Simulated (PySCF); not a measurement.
The aim was a calculation of C$_{3}$H$_{6}$Cl, doublet, geometry from GFN2-xTB with PySCF with HF/6-31G, IEF-PCM(water).

Here is a job for PySCF.
```python
from pyscf import gto, scf, solvent

mol = gto.M(
    atom='''
C     0.83519170   -0.01173686   -0.93776301
C     2.08474253   -0.17763721   -0.16953693
C    -0.25450716    0.77739373   -0.46643008
H     0.67704263   -0.66350502   -1.78253322
H     2.08522732   -1.13752773    0.35804127
Cl   -1.35014793   -0.28336693    0.71590498
H     2.94854628   -0.18908383   -0.83515052
H     2.20315945    0.61218429    0.56844018
H     0.02373643    1.60046062    0.18458636
H    -0.97775952    1.06659151   -1.22138880
''',
    basis='6-31g',
    spin=1,
    verbose=3,
)

mf = scf.UHF(mol)
mf = mf.PCM()
mf.with_solvent.method = 'IEF-PCM'
mf.with_solvent.eps = 1.78
mf.kernel()
```

It wrote (shortened):

```
WARN: PCM is an experimental feature. It is still in testing.
Features and APIs may be changed in the future.

converged SCF energy = -576.478685031948  <S^2> = 0.78045208  2S+1 = 2.0302237
```

### Question
Find the mistake and give the fix.

### Answer
The optical dielectric constant of water was typed for the static one. The run ends without an error, but with the wrong result: -576.47869 Eh against -576.48423 Eh for the correct input (3.48 kcal/mol). Mend: 78.3553.
```diff
 mf.with_solvent.method = 'IEF-PCM'
-mf.with_solvent.eps = 1.78
+mf.with_solvent.eps = 78.3553
 mf.kernel()
```
